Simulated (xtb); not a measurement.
The aim was a calculation of C3H5O, doublet, geometry from GFN2-xTB, atoms displaced at random by about 0.06 Å a coordinate with xtb with GFN2-xTB.

Input for xtb:
```
$ xtb mol.xyz --gfn 2 --chrg 0 --uhf 1 --opt --alpb thhf --json

# file mol.xyz
9

C      1.21769434     0.17678957     0.61840982
C     -0.01991595    -0.04803963    -0.09597486
C     -1.24574012     0.50257922     0.47895003
O      0.11087322    -0.64610918    -1.20445920
H      1.18660634     0.68968993     1.41090547
H      2.19683112    -0.24934649     0.35987435
H     -1.49978143     0.16845739     1.40212873
H     -2.06570891     0.24562493    -0.22943810
H     -1.12224690     1.60256653     0.55874940
```

It wrote (shortened):

```
   ID    Z sym.   atoms
    1    6 C      1-3
    2    8 O      4
    3    1 H      5-9

           -------------------------------------------------
          |                Calculation Setup                |
           -------------------------------------------------

########################################################################
[ERROR] Program stopped due to fatal error
-2- Could not setup defaults
-1- solv_model_loadInternalParam: solvent: 'thhf' is not parametrized
########################################################################
```

### Question
Find the mistake and give the fix.

### Answer
The solvent name is misspelt. The program stops before any SCF cycle: `-1- solv_model_loadInternalParam: solvent: 'thhf' is not parametrized`. Mend: a solvent from the ALPB list, or none as in the mended run.
```diff
-$ xtb mol.xyz --gfn 2 --chrg 0 --uhf 1 --opt --alpb thhf --json
+$ xtb mol.xyz --gfn 2 --chrg 0 --uhf 1 --opt --json
```
The mended run converges to -12.94617 Eh.
